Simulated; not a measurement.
Consider the redistribution: `O[CH2][Al]([F])[Cl]` + `CO[AsH2]` → `C[O][Al]([F])[Cl]` + `OC[AsH2]`.

Program: an electronic-structure code. Geometries: PBE0-D4/def2-TZVP. ΔE: electronic, gas phase. CCSD(T)/CBS is the MP2 limit (def2-TZVPP, def2-QZVPP) plus CCSD(T) − MP2 in def2-TZVPP, frozen cores. DFT in def2-TZVPP. B3LYP here is the variant with VWN-RPA as its local correlation; programs differ in this. HSE06 is defined as in plane-wave codes. For As outer-core shells are correlated without core-valence functions, which leaves a few kJ/mol of doubt a bond. Scalar relativity is left out up to krypton. One conformer a species, not always the lowest.

`O[CH2][Al]([F])[Cl]`:

Z-matrix (Å, degrees):
```
C
Al 1 1.960
O 1 1.423 2 112.8
H 1 1.095 2 108.8 3 118.0
H 1 1.100 2 111.5 3 -126.4
Cl 2 2.090 1 118.1 3 22.9
F 2 1.643 1 123.6 3 -158.5
H 3 0.960 1 109.3 2 -48.5
```

`CO[AsH2]`:

Z-matrix (Å, degrees):
```
C
O 1 1.407
H 1 1.098 2 111.6
H 1 1.098 2 111.6 3 121.3
H 1 1.093 2 107.7 3 -119.4
As 2 1.784 1 118.1 3 -60.7
H 6 1.538 2 97.5 1 45.6
H 6 1.538 2 97.5 1 -45.6
```

`C[O][Al]([F])[Cl]`:

Cartesian coordinates in Å:
```
C 1.122 0.532 -0.402
O 0.404 -0.433 0.317
Al -1.200 -0.780 0.585
F -1.591 -2.056 1.529
Cl -2.724 0.361 -0.244
H 1.760 0.041 -1.142
H 1.764 1.098 0.280
H 0.467 1.237 -0.925
```

`OC[AsH2]`:

Z-matrix (Å, degrees):
```
C
As 1 2.000
O 1 1.404 2 111.5
H 1 1.091 2 107.0 3 -116.6
H 1 1.094 2 110.4 3 125.7
H 2 1.528 1 93.9 3 -74.3
H 2 1.526 1 94.7 3 -166.1
H 3 0.961 1 108.7 2 70.1
```

```csv
level,ΔE (kJ/mol),difference from CCSD(T)/CBS
LDA (SPW92),-123.8,14.1
PBE-D4,-120.6,17.3
revPBE-D4,-120.2,17.7
BLYP-D4,-122.7,15.2
r2SCAN-D4,-134.7,3.2
B97M-V,-123.2,14.7
PBE0-D4,-129.4,8.5
B3LYP-D4,-129.8,8.1
r2SCANh-D4,-136.7,1.2
r2SCAN0-D4,-139.4,-1.5
BHLYP-D4,-137.5,0.4
CAM-B3LYP-D4,-131.8,6.1
ωB97X-V,-128.4,9.5
ωB97M-V,-127.8,10.1
B2PLYP,-134.5,3.4
PBE-QIDH,-137.9,0.0
PBE,-121.0,16.9
revPBE,-121.3,16.6
BLYP,-123.5,14.4
r2SCAN,-134.7,3.2
PBE0,-129.7,8.2
B3LYP,-130.4,7.5
r2SCANh,-136.7,1.2
r2SCAN0,-139.5,-1.6
HSE06,-129.5,8.4
CAM-B3LYP,-132.1,5.8
LC-ωPBE,-131.8,6.1
RPA@PBE/def2-TZVPP,-133.1,4.8
HF/def2-SVP,-150.0,-12.1
CCSD(T)/def2-SVP,-143.1,-5.2
HF/def2-TZVPP,-144.7,-6.8
MP2/def2-TZVPP,-141.9,-4.0
SCS-MP2/def2-TZVPP,-139.7,-1.8
CCSD/def2-TZVPP,-140.5,-2.6
CCSD(T)/def2-TZVPP,-137.9,0.0
HF/def2-QZVPP,-144.8,-6.9
MP2/def2-QZVPP,-141.9,-4.0
SCS-MP2/def2-QZVPP,-139.8,-1.9
HF/CBS(def2),-144.8,-6.9
MP2/CBS(def2),-141.9,-4.0
CCSD(T)/CBS,-137.9,0
```

Largest T1 diagnostic among the species: 0.012.

Leaving LDA and LC-ωPBE aside and taking each functional with its dispersion term where it has one, the values spread over 19.1 kJ/mol, from r2SCAN0-D4 to revPBE-D4. From BLYP to BHLYP (50 % exact exchange), in def2-TZVPP and without D4, ΔE moves by −14.4 kJ/mol.

CCSD(T)/CBS has its own doubt, a few kJ/mol and more with outer-core shells, so smaller differences from it don't rank the levels.

Wall-clock times of runs on species here (8 atoms): BLYP-D4/def2-TZVPP single point (4 runs), 1.7 to 3.2 s each; PBE0-D4/def2-TZVPP single point (4 runs), 2.4 to 4.7 s each; CCSD(T)/def2-SVP single point (4 runs), 3.6 to 5.5 s each; r2SCANh-D4/def2-TZVPP single point (4 runs), 3.4 to 8.5 s each; wB97M-V/def2-TZVPP single point (4 runs), 8 to 19 s each; PBE0-D4/def2-TZVP vibrational analysis (4 runs), 78 s to 2.9 min each. They ran on 2 threads of Arm Neoverse V1 (where recorded). Some hosts were shared, and the program was a development build.
